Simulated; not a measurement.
Tc+, 42 electrons, occupied as [Kr] 4d4.5 5s1 5d0.5 (fractional occupations, a model configuration). All-electron calculation, scalar-relativistic Kohn-Sham, PBE, spin-polarised, spherical densities, point nucleus; open shells are filled with parallel spins first (spin-orbit coupling, left out, can overturn this in heavy ions). Program: a radial shooting solver on a logarithmic mesh with Libxc functionals.

Local quantities along the radius. ELF = 1/(1 + alpha^2) is the electron localisation function; alpha = (tau - tau_W)/tau_unif compares the Pauli kinetic energy density with that of the uniform gas (summed over spins). tau is taken from the large components.

```
   r/bohr * ELF (the largest magnitude, 1, reaches the edge; | marks zero)
 0.001856 |                                                      *
 0.002178 |                                                      *
 0.002536 |                                                      *
 0.002952 |                                                      *
 0.003464 |                                                      *
 0.004033 |                                                      *
 0.004733 |                                                      *
  0.00551 |                                                      *
 0.006414 |                                                      *
 0.007527 |                                                      *
 0.008763 |                                                      *
  0.01028 |                                                      *
  0.01197 |                                                      *
  0.01394 |                                                      *
  0.01636 |                                                     *
  0.01904 |                                                     *
  0.02234 |                                                   *
  0.02601 |                                                *
  0.03028 |                                          *
  0.03554 |                                *
  0.04137 |                      *
  0.04855 |                 *
  0.05652 |                 *
  0.06579 |                      *
  0.07721 |                              *
  0.08989 |                                      *
   0.1055 |                                         *
   0.1228 |                                        *
    0.143 |                                  *
   0.1678 |                       *
   0.1953 |               *
   0.2274 |                 *
   0.2668 |                           *
   0.3106 |                                     *
   0.3645 |                                         *
   0.4243 |                                         *
    0.494 |                                  *
   0.5797 |                  *
   0.6749 |          *
    0.792 |               *
    0.922 |                                *
    1.073 |                                         *
     1.26 |                                         *
    1.466 |                                    *
    1.721 |                           *
    2.003 |                     *
    2.332 |                  *
    2.737 |                 *
    3.186 |              *
    3.739 |       *
    4.353 |  *
    5.067 | *
    5.946 | *
    6.923 | *
    8.124 |*
    9.457 |*
    11.01 *
    12.92 *
    15.04 *
```

On this mesh the ELF has minima near r = 0.049, 0.20, 0.67 bohr, which separate the shells, and maxima near 0.11 (0.77), 0.36 (0.77), 1.1 (0.76).

Self-consistent cycle (total energy in hartree, residual of the potential): 1: -4283.602230, 4e+00; 2: -4284.860144, 2e+00; 3: -4285.220649, 5e-01; 4: -4285.237082, 9e-02; 5: -4285.237880, 5e-03; 6: -4285.237624, 5e-03; 7: -4285.237632, 3e-04; 8: -4285.237632, 1e-04; 9: -4285.237632, 3e-06; 10: -4285.237632, 1e-06; 11: -4285.237632, 3e-08; 12: -4285.237632, 2e-08; 13: -4285.237632, 1e-08; 14: -4285.237632, 9e-10.

Run time: the calculation behind this took 0.21 s of wall time on one thread (processor not recorded).
